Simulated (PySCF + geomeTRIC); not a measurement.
Species: C3H8Si, SMILES `C=[SiH]CC` (C–Si–C–C torsion 0°) (charge 0, multiplicity 1).

**Question.** Give a relaxed geometry from PBE0-D3(BJ)/def2-TZVP in PySCF + geomeTRIC.

**Answer.** This is not unique; one that fits is the end point of this relaxation, one of several conformers (outside a Z-matrix the atoms follow the SMILES, hydrogens last).
Cartesian coordinates (Å) in one orientation:
```xyz
12

C      1.616    -0.215    -1.311
Si     0.936     0.873    -0.196
C     -0.627     0.556     0.774
C     -1.267    -0.797     0.484
H      1.177    -1.180    -1.532
H      2.527     0.017    -1.850
H      1.575     2.184     0.073
H     -0.386     0.653     1.839
H     -1.327     1.372     0.560
H     -1.536    -0.890    -0.570
H     -0.585    -1.617     0.720
H     -2.175    -0.938     1.074
```
